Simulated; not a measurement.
Charge is removed step by step from the 7s1/2 level of Cn, starting from [Rn] 5f14 6d10 7s2. All-electron calculation, Dirac Kohn-Sham, PBE, spin-unpolarised, spherical densities, point nucleus. Program: a radial shooting solver on a logarithmic mesh with Libxc functionals.

| removed (e) | E - E(0) (eV) | eigenvalue (eV) | E minus straight line (eV) |
|---|---|---|---|
| 0 | 0.000 | -9.502 | 0.000 |
| 0.1 | 0.991 | -10.310 | -0.375 |
| 0.2 | 2.062 | -11.127 | -0.669 |
| 0.3 | 3.216 | -11.952 | -0.880 |
| 0.4 | 4.453 | -12.784 | -1.009 |
| 0.5 | 5.773 | -13.625 | -1.054 |
| 0.6 | 7.178 | -14.472 | -1.015 |
| 0.7 | 8.668 | -15.327 | -0.891 |
| 0.8 | 10.244 | -16.189 | -0.681 |
| 0.9 | 11.906 | -17.057 | -0.384 |
| 1 | 13.655 | -17.932 | 0.000 |

Removing the whole electron costs 13.655 eV by Delta-SCF, against 9.502 eV from minus the eigenvalue at the starting occupation. Slater's transition state (half an electron removed) gives 13.625 eV. Integrating minus the eigenvalue over the occupation (Janak's theorem) gives 13.655 eV. The mean slope of the eigenvalue, de/dn, is 8.43 eV per electron.

Run times: 11 timed runs behind this needed 0.24 to 0.26 s of wall time each (median 0.25 s), on one thread (processor not recorded).
